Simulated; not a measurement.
Coupled-cluster diagnostics for In(H2S)Me3 (C₃H₁₁InS).

Geometry of the singlet (r2SCAN-D4/def2-SVP):

```xyz
16

In    0.184    0.398    0.101
S    -1.730   -1.743   -0.513
H    -1.003   -2.206   -1.555
H    -1.156   -2.618    0.343
C    -0.695    0.860    2.047
H    -0.172    1.716    2.505
H    -0.613    0.008    2.742
H    -1.757    1.133    1.946
C    -0.333    1.590   -1.656
H     0.232    2.537   -1.651
H    -1.406    1.841   -1.662
H    -0.087    1.061   -2.592
C     1.895   -0.967   -0.002
H     1.992   -1.423   -1.001
H     1.819   -1.772    0.748
H     2.829   -0.417    0.200
```

In the def2 sets In takes a core potential; there is no spin–orbit coupling. Correlated methods freeze 12 core orbitals; core or outer-core shells of In are correlated, in sets that lack core-valence functions.

(1) Estimate the CCSD(T) correlation energy, the shares of MP2 and (T), T1 and the reference's ⟨S²⟩ for: charge 0, singlet, own geometry in def2-SVP; charge 1, doublet, vertical in def2-SVP; and the rough time on 2 threads of AMD EPYC 7R13 on a shared host and a share (18 GiB) of an NVIDIA H100 80GB HBM3.

Results:

(1) 
```json
{"state": "charge 0, singlet, own geometry", "basis": "def2-SVP", "correlation (eV)": "-21.489", "MP2 share (%)": "87.2", "(T) share (%)": "2.8", "T1": "0.009", "⟨S²⟩ (pure)": "0.00 (0.00)", "wall time": "4.9 s"}
{"state": "charge 1, doublet, vertical", "basis": "def2-SVP", "correlation (eV)": "-20.851", "MP2 share (%)": "85.9", "(T) share (%)": "3.0", "T1": "0.017", "⟨S²⟩ (pure)": "0.86 (0.75)", "wall time": "17 s"}
```
Customary marks for T1 are 0.02 (closed shells), 0.045 (open shells) and about 0.05 (3d metals). T1 stays under 0.02 throughout.
